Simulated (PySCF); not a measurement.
**A single-point calculation**

[Au(CN)2]− (singlet). PySCF 2.14.0, RKS CAM-B3LYP, Au def2-SVP with ECP60, C def2-SVP, N def2-SVP; non-relativistic Hamiltonian with scalar-relativistic core potentials where named; density fitting; no spin-orbit coupling. Purpose: singlet excitations, Tamm-Dancoff CAM-B3LYP.

```python
mol = gto.M(atom='''
Au     0.00000     0.00000     0.00000
C      0.00000     0.00000     2.01966
N      0.00000    -0.00000     3.18771
C     -0.00000    -0.00000    -2.01966
N     -0.00000     0.00000    -3.18771''',
    basis={'Au': 'def2-SVP', 'C': 'def2-SVP', 'N': 'def2-SVP'},
    ecp={'Au': 'def2-SVP'},
    charge=-1, spin=0)
mf = dft.RKS(mol, xc='CAMB3LYP')
mf.grids.atom_grid = (50, 194)
mf = mf.density_fit()  # fitting sets: Au def2-universal-JKFIT, C def2-universal-JKFIT, N def2-universal-JKFIT
mf.conv_tol = 1e-08; mf.max_cycle = 55
mf.kernel(dm0)  # dm0: converged density of the relaxed state
td = mf.TDA(); td.nstates = 8; td.kernel()
```

Run from Python with OMP_NUM_THREADS=2; the lines above give its settings. Where DIIS fails, smearing, a level shift and second-order steps follow.
It took 38 s on 2 threads of Intel(R) Xeon(R) Platinum 8375C CPU @ 2.90GHz (Ice Lake), on a shared host, from an already converged density.

Task: Where do the frontier levels lie, over both spins?

Result: HOMO -5.01 eV, LUMO 4.41 eV. 

Task: What does the SCF print?

Result: 
```
init E= -321.276048971086
cycle= 1 E= -321.276954735024  delta_E= -0.000906  |g|= 0.00933  |ddm|= 0.132
cycle= 2 E= -321.276990473688  delta_E= -3.57e-05  |g|= 0.00663  |ddm|= 0.0352
cycle= 3 E= -321.276999668568  delta_E= -9.19e-06  |g|= 0.00351  |ddm|= 0.00975
cycle= 4 E= -321.277002039735  delta_E= -2.37e-06  |g|= 0.00167  |ddm|= 0.00519
cycle= 5 E= -321.277002662776  delta_E= -6.23e-07  |g|= 0.000361  |ddm|= 0.00169
cycle= 6 E= -321.277002691892  delta_E= -2.91e-08  |g|= 5.37e-05  |ddm|= 0.000374
cycle= 7 E= -321.27700269276  delta_E= -8.68e-10  |g|= 9.74e-06  |ddm|= 0.000122
Extra cycle  E= -321.277002692751  delta_E= 8.87e-12  |g|= 1.3e-05  |ddm|= 2.88e-05
converged SCF energy = -321.277002692751
```

Task: What are the Mulliken charges and spins?

Result: 
```csv
atom,charge (e),spin (e)
Au1,-0.159,0.000
C2,-0.279,0.000
N3,-0.141,0.000
C4,-0.279,0.000
N5,-0.141,0.000
```

Task: Which singlet excitations follow (Tamm-Dancoff, 8 states)?

Result: 
| state | eV | oscillator strength |
| --- | --- | --- |
| 1 | 6.09 | 0.0000 |
| 2 | 6.15 | 0.0000 |
| 3 | 6.15 | 0.0000 |
| 4 | 6.26 | 0.1300 |
| 5 | 6.26 | 0.1300 |
| 6 | 6.68 | 0.0000 |
| 7 | 6.68 | 0.0000 |
| 8 | 7.00 | 0.3688 |
For an anion in a basis without diffuse functions, states above the detachment energy aren't bound: they are resonances at best, or continuum confined by the basis.

The geometry was relaxed with B3LYP (Au def2-SVP with ECP60, C def2-SVP, N def2-SVP).
